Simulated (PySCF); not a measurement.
Someone meant to run HF/def2-SVP, IEF-PCM(water) (PySCF) on F2Sn (SMILES [F][Sn][F]), singlet, at a GFN2-xTB geometry (such geometries of metal compounds can be far from the true shape) (core potentials on Sn).

The PySCF input:
```python
from pyscf import gto, scf, solvent

mol = gto.M(
    atom='''
Sn    0.038386   -0.023092    0.340662
F     0.688704    1.477257   -0.940111
F    -0.901958   -1.348966   -0.952455
''',
    basis='def2-svp',
    ecp={'Sn': 'def2-svp'},
    charge=0,
    spin=0,
    verbose=4,
)

mf = scf.RHF(mol)
mf = mf.PCM()
mf.with_solvent.method = 'IEF-PCM'
mf.with_solvent.eps = 'water'
mf.kernel()
```

What the program printed (banner, timings and long lists left out):

```
[INPUT]  2 F      0.688704000000   1.477257000000  -0.940111000000 AA    1.301461940892   2.791611145597  -1.776552316691 Bohr   0.0
[INPUT]  3 F     -0.901958000000  -1.348966000000  -0.952455000000 AA   -1.704453595860  -2.549176291350  -1.799879095973 Bohr   0.0

nuclear repulsion = 114.104571010297
number of shells = 22
number of NR pGTOs = 109
number of NR cGTOs = 54
basis = def2-svp
ecp = {'Sn': 'def2-svp'}

******** <class 'pyscf.solvent._attach_solvent.PCMRHF'> ********
method = PCMRHF
initial guess = minao
damping factor = 0
level_shift factor = 0
DIIS = <class 'pyscf.scf.diis.CDIIS'>
diis_start_cycle = 1
diis_space = 8
diis_damp = 0
SCF conv_tol = 1e-09
SCF conv_tol_grad = None
SCF max_cycles = 50
direct_scf = True
direct_scf_tol = 1e-13
******** <class 'pyscf.solvent.pcm.PCM'> (In testing) ********

WARN: PCM is an experimental feature. It is still in testing.
Features and APIs may be changed in the future.

lebedev_order = 29 (302 grids per sphere)
eps = water
frozen = False
Set gradient conv threshold to 3.16228e-05
Initial guess from minao.
Traceback (most recent call last):
  File "input.py", line 20, in <module>
  File "<string>", line 2, in kernel
  File "site-packages/pyscf/scf/hf.py", line 2099, in scf
  File "site-packages/pyscf/scf/hf.py", line 132, in kernel
  File "site-packages/pyscf/solvent/_attach_solvent.py", line 88, in get_veff
  File "site-packages/pyscf/solvent/ddcosmo.py", line 764, in kernel
  File "site-packages/pyscf/solvent/pcm.py", line 470, in _get_vind
  File "site-packages/pyscf/solvent/pcm.py", line 433, in build
TypeError: unsupported operand type(s) for -: 'str' and 'float'
```

**Question.** Why isn't this the intended calculation, and what should change?

**Answer.** Eps was given the solvent's name. The program stops before any SCF cycle: `TypeError: unsupported operand type(s) for -: 'str' and 'float'`. Mend: 78.3553.
```diff
 mf.with_solvent.method = 'IEF-PCM'
-mf.with_solvent.eps = 'water'
+mf.with_solvent.eps = 78.3553
 mf.kernel()
```
The mended run converges to -412.13924 Eh.
